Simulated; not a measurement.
Reactions of C4H12N2, SMILES `CCC(N)CN`.

Calculated with an electronic-structure code (gas phase, PBE0-D4/def2-TZVP geometries, no zero-point term in ΔE). CBS: MP2 limit from def2 TZ/QZ plus the TZ coupled-cluster correction, frozen cores. This one scheme is used for every species. For Ge outer-core shells are correlated without core-valence functions, which leaves a few kJ/mol of doubt a bond. Scalar relativity is left out up to krypton. Each species was taken in one conformer, which may not be the lowest.

Q: Order these by ΔE at CCSD(T)/CBS, lowest first. (Best estimate.)
A. `CCC(N)CN` + `BN=C` → `BN=CC` + `CC(N)CN`
B. `CCC(N)CN` + `BS` → `BSCN` + `CCCN`
C. `CCC(N)CN` + `[OH][GeH3]` → `NC[O][GeH3]` + `CCCN`
D. `CCC(N)CN` + CH₄ → `CC(N)CN` + `CC`
E. `CCC(N)CN` + H₂ → `CCCN` + CH₃NH₂
F. `CCC(N)CN` + `OB(F)F` → `CCOB(F)F` + `NCCN`

A: E (-39.6 kJ/mol), A (-27.4 kJ/mol), D (+5.9 kJ/mol), B (+20.2 kJ/mol), C (+31.4 kJ/mol), F (+52.3 kJ/mol).

Largest T1 diagnostic: 0.016, for `BN=C`.

Wall-clock times of runs on species here: PBE0-D4/def2-TZVP vibrational analysis (14 runs), 0.15 s to 4.2 min each. They ran on 2 to 4 threads of various AMD EPYC, Arm Neoverse and Intel Xeon processors (where recorded). Some shared hosts; development build.
